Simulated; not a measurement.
`[CH3][Sb]([OH])[GaH2]` + `B1CN1` → `[GaH2][N]1BC1` + `[CH3][SbH][OH]` at 500 K and 1 bar (cleavage of the Ga–Sb bond).

Gas-phase electronic energies from the program, PBE0-D4/def2-TZVP geometries. CCSD(T)/CBS is the MP2 limit (def2-TZVPP, def2-QZVPP) plus CCSD(T) − MP2 in def2-TZVPP, frozen cores. This one scheme is used for every species. Elements past krypton have def2 core potentials. For Ga, Sb outer-core shells are correlated without core-valence functions, which leaves a few kJ/mol of doubt a bond. Scalar relativity is left out up to krypton. One conformer a species, not always the lowest.

```tsv
species	CCSD(T)/CBS energy (Eh)	H − E (kJ/mol)	S (J/(mol·K))
`[CH3][Sb]([OH])[GaH2]`	-2280.79831	217.1	465.2
`B1CN1`	-119.91915	167.6	290.3
`[GaH2][N]1BC1`	-2044.47092	191.0	375.6
`[CH3][SbH][OH]`	-356.25469	184.8	367.9
```

H − E and S are ideal-gas, rigid-rotor, harmonic terms from PBE0-D4/def2-TZVP, for one conformer and one mirror image of each species. 1 Eh = 2625.50 kJ/mol, R = 8.31446 J/(mol·K).

By hand: ΔE, ΔH, ΔS and ΔG.

ΔE = (-2044.47092) + (-356.25469) − (-2280.79831) − (-119.91915) = -0.00815 Eh = -21.4 kJ/mol. Δ(H − E) = 191.0 + 184.8 − 217.1 − 167.6 = -8.9, so ΔH = -30.3 kJ/mol. ΔS = 375.6 + 367.9 − 465.2 − 290.3 = -12.0 J/(mol·K). ΔG = -30.3 − 500 × (-12.0)/1000 = -24.3 kJ/mol.

By hand: the equilibrium constant, and the temperature at which ΔG would vanish if ΔH and ΔS stayed fixed.

log₁₀ K = −ΔG/(RT ln 10) = 2.5. ΔG = 0 at ΔH/ΔS = 2525 K, far beyond where these terms or the molecules hold.

The number of gas molecules stays the same, so ΔS is small and ΔH decides. A doubt of 5 kJ/mol in ΔE shifts log₁₀ K by 0.5 here. Other conformers and mirror images would add mixing entropy, several J/(mol·K) or more a flexible species. These are equilibria of isolated gas molecules and say nothing of rates. Largest T1 diagnostic: 0.014 (customary marks: 0.02 for closed shells, 0.045 for open ones).

Wall-clock times of runs on species here (7 to 10 atoms): PBE0-D4/def2-TZVPP single point (4 runs), 1.1 to 4.2 s each on 2 to 4 threads; MP2/def2-QZVPP single point (3 runs), 15 to 29 s each on 2 to 4 threads; PBE0-D4/def2-TZVP relaxation (4 runs), 7 to 68 s each on 2 to 4 threads; CCSD(T)/def2-TZVPP single point (4 runs), 8 s to 4.4 min each on 2 to 4 threads; PBE0-D4/def2-TZVP vibrational analysis (4 runs), 29 s to 3.1 min each on 2 to 4 threads; CCSD(T)/def2-QZVPP single point, 8.6 min on 2 threads. They ran on various Arm Neoverse and Intel Xeon processors. The hosts were shared with other jobs. The program was a development build.
